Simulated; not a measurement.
`Cl[CH2][GeH2][SeH]` + `COCC=N` → `N=[CH][GeH2][CH2]Cl` + `COC[SeH]`  (formal exchange of groups at a Ge–Se bond)

Gas-phase electronic energies from the program, PBE0-D4/def2-TZVP geometries. CCSD(T)/CBS adds triple-zeta CCSD(T) − MP2 to the extrapolated MP2 energy (def2 sets, frozen cores). Functionals use def2-TZVPP. For Ge, Se outer-core shells are correlated without core-valence functions, which leaves a few kJ/mol of doubt a bond. Scalar relativity is left out up to krypton. One conformer a species, not always the lowest.

```json
{"level": "ωB97X-V", "ΔE (kJ/mol)": "98.9"}
{"level": "PBE0", "ΔE (kJ/mol)": "99.4"}
{"level": "MP2/def2-TZVPP", "ΔE (kJ/mol)": "95.7"}
{"level": "SCS-MP2/def2-TZVPP", "ΔE (kJ/mol)": "95.3"}
```

(1) What does CCSD(T)/CBS give? (An estimate is asked.)

Largest T1 diagnostic among the species: 0.012.

Results:

(1) Computed: +95.3 kJ/mol. The listed levels differ from it by 3.6, 4.1, 0.4, 0.0 kJ/mol.

From PBE to PBE0 (25 % exact exchange), in def2-TZVPP and without D4, ΔE moves by +9.8 kJ/mol. In def2-TZVPP, CCSD(T) changes the Hartree–Fock value by −21.3 kJ/mol (the triples alone add −3.7 kJ/mol) and MP2 changes it by −19.0 kJ/mol.

CCSD(T)/CBS has its own doubt, a few kJ/mol and more with outer-core shells, so smaller differences from it don't rank the levels.

Wall times of runs on species here (9 to 12 atoms): PBE0-D4/def2-TZVPP single point (4 runs), 1.9 to 4.4 s each; wB97X-V/def2-TZVPP single point (4 runs), 5.5 to 10 s each; PBE0-D4/def2-TZVP relaxation (4 runs), 16 to 57 s each; CCSD(T)/def2-TZVPP single point (4 runs), 1.8 to 4.3 min each. They ran on 4 threads of Arm Neoverse V1 or Arm Neoverse V2. The hosts were shared, and the program was a development build.
